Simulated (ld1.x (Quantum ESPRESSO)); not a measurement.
Configuration tests for berkelium (PAW)

ld1.x (Quantum ESPRESSO) 7.5 input, shortened:

```
&input
   title='Bk', zed=97., rel=1, dft='PZ', iswitch=3,
   config='[Rn] 5f8 6d1 7s2 7p0'
 /
 &inputp
   pseudotype=3, lpaw=.true., tm=.true., lloc=-1, rcloc=2.40,
   nlcc=.true., new_core_ps=.true.,
   which_augfun='PSQ', rmatch_augfun_nc=.true.
 /
6
6S  1  0   2.00   0.00  1.80  2.45  0.0
7S  2  0   2.00   0.00  1.80  2.45  0.0
6P  2  1   6.00   0.00  3.10  3.55  0.0
7P  3  1   0.00   0.00  3.10  3.55  0.0
6D  3  2   1.00   0.00  3.65  3.95  0.0
6D  3  2   0.00   0.35  3.65  3.95  0.0
 &test
   configts(1)='6s2 6p6 6d1 7s2 7p0'
 /
```

Energies are relative to the spin-unpolarised reference configuration 6s2 6p6 6d1 7s2 7p0; without spin polarisation the order of configurations can differ from experiment. Not all tests gave a result: test run stopped at test 8 of 9 (negative rho), 2 before it not solved. Left out of the table: 6s2 6p6 6d0 7s0 7p0 (solver errors, printed error -458 eV); 6s2 6p5 6d1 7s2 7p0 (solver errors, printed error -3.7 eV).

Its overlap operator is not positive definite in a basis up to 400 Ry (lowest eigenvalue d -2.39), so the file is unfit for use: the generalised eigenproblem breaks down once the basis is large enough, and its test numbers describe a broken file.

```tsv
valence configuration	charge	ΔE all-electron (eV)	error AE − PS (meV)
6s2 6p6 6d1 7s1 7p0	+1	7.500	+1.1
6s2 6p6 6d1 7s0 7p0	+2	20.839	-6.2
6s2 6p6 6d1.5 7s1.5 7p0	0	1.369	-2.4
6s2 6p6 6d2 7s0 7p0	+1	9.884	+0.2
6s2 6p6 6d1 7s1.5 7p0	+0.5	3.056	-0.2
```

These tests converged, but a pseudo level misses the all-electron one widely, so the file describes the atom poorly there or has found another state: 6s2 6p6 6d1 7s1 7p0: empty 7p by 3.9 eV (a node warning on the way); 6s2 6p6 6d2 7s0 7p0: empty 7p by 3.5 eV.

The ghost test of this file was not conclusive.

Run time: the run behind this needed 3.9 s of wall time on one thread (processor not recorded).
